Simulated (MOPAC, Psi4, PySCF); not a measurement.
Interaction energy of C3H6O ··· H2Se (SMILES CC(C)=O and [SeH2]). Monomers: optimised at B3LYP-D3(BJ) (def2-TZVP), held rigid. Orientation: a random orientation, not optimised. R is the distance of the centres of mass, along which the second monomer moves.

Geometry at R = 5.40 Å (first 10 atoms: monomer A):
```
13

C     -1.2833     0.0221    -0.1718
C     -0.0076    -0.2114     0.6069
C      1.2869     0.0787    -0.1199
O     -0.0219    -0.6077     1.7489
H     -1.3427     1.0654    -0.4922
H     -2.1463    -0.2234     0.4423
H     -1.2889    -0.5878    -1.0787
H      2.1343    -0.1246     0.5304
H      1.3113     1.1224    -0.4434
H      1.3581    -0.5336    -1.0225
Se    -1.8099    -0.9171     5.5639
H     -1.1159    -0.9030     4.2676
H     -2.4612    -2.1948     5.2387
```

Computed with: RKS-B3LYP/3-21G = restricted B3LYP/3-21G, no counterpoise correction in PySCF 2.14.0; PBE0/def2-TZVP, counterpoise-corrected (Psi4); PM6, restricted, heats of formation (MOPAC); PBE/def2-TZVP, counterpoise-corrected (Psi4); PBE0-D3(BJ)/def2-TZVP, counterpoise-corrected (Psi4).

Interaction energies in kcal/mol (negative: bound); R is the distance of the centres of mass, d the O4···H12 distance.

```tsv
R / Å	d / Å	RKS-B3LYP/3-21G	PBE0/def2-TZVP	PM6	PBE/def2-TZVP	PBE0-D3(BJ)/def2-TZVP
4.83	2.19	-4.51	-2.00	-2.94	-2.00	-2.71
5.05	2.41	-3.91	-2.00	-2.43	-2.00	-2.60
5.26	2.62	-3.12	-1.80	-1.96	-1.80	-2.29
5.40	2.76	-2.58	-1.64	-1.70	-1.63	-2.06
5.52	2.88	-2.14	-1.49	-1.51	-1.48	-1.87
5.82	3.18	-1.29	-1.16	-1.18	-1.15	-1.44
6.14	3.50	-0.79	-0.88	-0.94	-0.87	-1.09
6.31	3.67	-0.64	-0.77	-0.84	-0.75	-0.94
6.82	4.18	-0.42	-0.52	-0.62	-0.49	-0.62
7.63	4.99	-0.27	-0.30	-0.41	-0.28	-0.35
8.67	6.03	-0.17	-0.18	-0.26	-0.16	-0.20
9.94	7.30	-0.10	-0.10	-0.16	-0.09	-0.11
```

Lowest grid point: RKS-B3LYP/3-21G -4.51 kcal/mol at R = 4.83 Å; PBE0/def2-TZVP -2.00 kcal/mol at R = 5.05 Å; PM6 -2.94 kcal/mol at R = 4.83 Å; PBE/def2-TZVP -2.00 kcal/mol at R = 5.05 Å; PBE0-D3(BJ)/def2-TZVP -2.71 kcal/mol at R = 4.83 Å.
